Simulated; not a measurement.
One change: `OC[CH2][GaH2]` becomes `BCCO`.

PBE0-D4/def2-TZVP geometries, multiplicity 1. Each molecule was computed in one conformer, which needn't be the lowest.

Scalar relativity is left out up to krypton.

```tsv
property	`OC[CH2][GaH2]`
ideal-gas entropy at 298 K and 1 bar (rigid rotor, harmonic PBE0-D4/def2-TZVP) / J/(mol·K)	322
HOMO–LUMO gap (B3LYP/def2-TZVPP) / eV	6.43
LUMO energy (ωB97M-V/def2-TZVPP) / eV	1.22
HOMO energy (ωB97M-V/def2-TZVPP) / eV	-9.47
LUMO energy (PBE/def2-TZVPP) / eV	-1.17
HOMO energy (PBE/def2-TZVPP) / eV	-6.09
```

Problem. Give the same properties after the change, and the shifts. (Best estimate.)

Solution. The calculation gave: 
```
                                                                                  property  `BCCO`  shift
ideal-gas entropy at 298 K and 1 bar (rigid rotor, harmonic PBE0-D4/def2-TZVP) / J/(mol·K)     309    -13
                                                     HOMO–LUMO gap (B3LYP/def2-TZVPP) / eV    5.90  -0.53
                                                     LUMO energy (ωB97M-V/def2-TZVPP) / eV    0.47  -0.75
                                                     HOMO energy (ωB97M-V/def2-TZVPP) / eV  -10.27  -0.80
                                                         LUMO energy (PBE/def2-TZVPP) / eV   -2.47  -1.30
                                                         HOMO energy (PBE/def2-TZVPP) / eV   -6.19  -0.10
```

With PBE0 the HOMO falls by 0.56 eV and the LUMO falls by 1.10 eV, so the gap narrows by about 0.54 eV. PBE moves the HOMO by -0.10 eV and ωB97M-V by -0.80 eV.

B3LYP here is the variant with VWN-RPA as its local correlation; programs differ in this.

Positive LUMOs are unbound, so they and the gaps depend on the basis.

Wall-clock times of runs on species here (11 atoms): PBE0-D4/def2-TZVPP single point (2 runs), 1.6 to 1.9 s each; B97M-V/def2-TZVPP single point (2 runs), 4 to 4.5 s each; wB97M-V/def2-TZVPP single point (2 runs), 6 to 7 s each; PBE0-D4/def2-TZVP relaxation (2 runs), 23 to 27 s each; PBE0-D4/def2-TZVP vibrational analysis (2 runs), 74 s to 1.8 min each. They ran on 2 to 4 threads of Intel Xeon 6975P-C or Intel Xeon Platinum 8488C. The hosts were shared with other jobs. The program was a development build.
